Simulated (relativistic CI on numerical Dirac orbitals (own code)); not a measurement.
Energy levels of Md3+

These numbers are calculated, not measured: Dirac-Coulomb-Breit CI, KLI orbitals optimised for each configuration, QED by a radiative potential, valence Slater integrals scaled by 0.85, P86 correlation energy added to each configuration (own radial code, finite nucleus).

CI space (outside the closed core [Xe] 4f14 5d10 6s2): 5f12 6p6, 5f11 6p6 6d, 5f11 6p6 7s, 5f11 6p6 7p, 5f12 6p5 6d, 5f14 6p4, 5f13 6p5, 5f11 6p6 8s, 5f11 6p6 6f, 5f10 6p6 7s2, 5f11 6p6 8p, 5f12 6p5 7s, 5f13 6p4 7p, 5f12 6p5 8s, 5f12 6p4 7s2. Levels of other configurations are missing.

```tsv
No.	Configuration	Term	J	E (eV)	%	jj configuration (%)
41	5f11(2G°) 6d	3I°	7	10.6488	38	5f7/2^5 6d5/2 (87)
42	5f11(4I°) 6d	5G°	4	10.7661	34	5f7/2^5 6d5/2 (41)
43	5f11(2G°) 7s	3G°	5	10.7714	16	5f7/2^5 7s (37)
44	5f11(2D°) 6d	3D°	2	10.8264	31	5f7/2^5 6d5/2 (40)
45	5f11(4I°) 6d	3I°	7	10.8380	42	5f5/2^5 5f7/2^6 6d3/2 (77)
46	5f11(4F°) 6d	5D°	4	10.8577	30	5f7/2^5 6d5/2 (39)
47	5f11(4I°) 6d	3H°	6	10.8929	28	5f7/2^5 6d5/2 (41)
48	5f11(2G°) 6d	3D°	3	10.9468	26	5f7/2^5 6d5/2 (71)
49	5f11(2G°) 7s	3G°	5	10.9791	23	5f7/2^5 7s (54)
50	5f11(4F°) 7s	3F°	4	11.0105	18	5f7/2^5 7s (68)
51	5f11 6p6 6d	3P°	2	11.0224	17	5f7/2^5 6d5/2 (57)
52	5f11(2D°) 6d	3P°	1	11.0489	32	5f7/2^5 6d3/2 (71)
53	5f11(2H°) 6d	3K°	8	11.0667	52	5f7/2^5 6d5/2 (77)
54	5f11(4I°) 6d	5G°	5	11.0758	26	5f7/2^5 6d5/2 (38)
55	5f11(4I°) 6d	5G°	4	11.1597	26	5f5/2^5 5f7/2^6 6d5/2 (32)
56	5f11(4I°) 6d	3H°	6	11.1899	33	5f7/2^5 6d5/2 (42)
57	5f11(2D°) 6d	3G°	3	11.1949	23	5f7/2^5 6d5/2 (52)
58	5f11(2H°) 7s	3H°	6	11.1990	47	5f7/2^5 7s (69)
59	5f11(2H°) 7s	1H°	5	11.2558	27	5f7/2^5 7s (70)
60	5f11(4I°) 6d	5L°	9	11.2693	68	5f5/2^5 5f7/2^6 6d5/2 (96)
61	5f11(2H°) 6d	3F°	3	11.3097	35	5f7/2^5 6d5/2 (35)
62	5f11(2P°) 6d	3F°	4	11.3344	24	5f7/2^5 6d5/2 (50)
63	5f11(2H°) 6d	3I°	7	11.3587	36	5f7/2^5 6d5/2 (63)
64	5f11(2D°) 6d	3P°	2	11.3731	19	5f7/2^5 6d5/2 (50)
65	5f11(4F°) 6d	5F°	3	11.4370	44	5f5/2^5 5f7/2^6 6d3/2 (72)
66	5f11(4I°) 6d	5H°	6	11.4398	21	5f5/2^5 5f7/2^6 6d5/2 (51)
67	5f11(4I°) 6d	5K°	8	11.4686	60	5f5/2^5 5f7/2^6 6d5/2 (94)
68	5f11(4I°) 7s	5I°	7	11.4808	39	5f5/2^5 5f7/2^6 7s (51)
69	5f11(2D°) 7s	3D°	1	11.4978	21	5f7/2^5 7s (57)
70	5f11(4I°) 6d	5G°	5	11.5030	21	5f5/2^5 5f7/2^6 6d3/2 (51)
71	5f11(4F°) 6d	5G°	4	11.5056	21	5f5/2^5 5f7/2^6 6d3/2 (52)
72	5f11(2P°) 7s	3P°	2	11.5329	23	5f7/2^5 7s (59)
73	5f11 6p6 6d	3G°	5	11.5618	20	5f5/2^5 5f7/2^6 6d3/2 (64)
74	5f11(2D°) 6d	1G°	4	11.5646	23	5f7/2^5 6d3/2 (37)
75	5f11(2D°) 6d	3F°	3	11.5749	26	5f5/2^5 5f7/2^6 6d3/2 (42)
76	5f11(4I°) 6d	5I°	7	11.6578	33	5f5/2^5 5f7/2^6 6d5/2 (56)
77	5f11(4F°) 6d	3H°	6	11.6697	27	5f5/2^5 5f7/2^6 6d3/2 (58)
78	5f11(4F°) 6d	5D°	2	11.6772	30	5f5/2^5 5f7/2^6 6d3/2 (54)
79	5f11(4I°) 7s	3I°	6	11.7045	27	5f5/2^5 5f7/2^6 7s (49)
80	5f11(2D°) 6d	3D°	1	11.7046	24	5f5/2^5 5f7/2^6 6d3/2 (49)
81	5f11(4F°) 6d	5D°	0	11.7456	45	5f7/2^5 6d5/2 (61)
82	5f11(4I°) 6d	3G°	4	11.8130	36	5f5/2^5 5f7/2^6 6d5/2 (43)
83	5f11(4I°) 6d	3H°	5	11.9042	29	5f5/2^5 5f7/2^6 6d3/2 (38)
84	5f11(4G°) 6d	3H°	6	11.9169	31	5f5/2^5 5f7/2^6 6d3/2 (58)
85	5f11(4G°) 6d	5G°	3	11.9802	29	5f5/2^5 5f7/2^6 6d3/2 (56)
```

Energies count from the lowest computed level; ° marks odd parity. Percentages are summed over parent terms; the parents shown are those of the largest component, closed shells are left out there. Filled j subshells are mostly left out of the jj labels.

The mean weight of the leading LS term, summed over parents, in these 45 levels is 31 %, and that of the leading jj configuration (from the same eigenvectors) 56 %, so jj coupling describes them better and the LS labels are nominal.

For a near-neutral ion this model can misplace configurations by up to about 10,000 cm⁻¹ (more where the count of f electrons changes) and terms by 10 to 25 % of their spread. Rates follow the energies as ν³ (E1, M1) or ν⁵ (E2), so they and the lifetimes can be off by large factors. The fine structure of a lone outer electron comes out too small, for d and f at times inverted, and misplaced configurations move strength between like terms.

LS names give the leading component of a level, which can be under half, so a name can repeat, a term be missing and a line seem to break the LS rules.

The calculation behind this took 5.1 s (wall time) on one thread (processor not recorded).
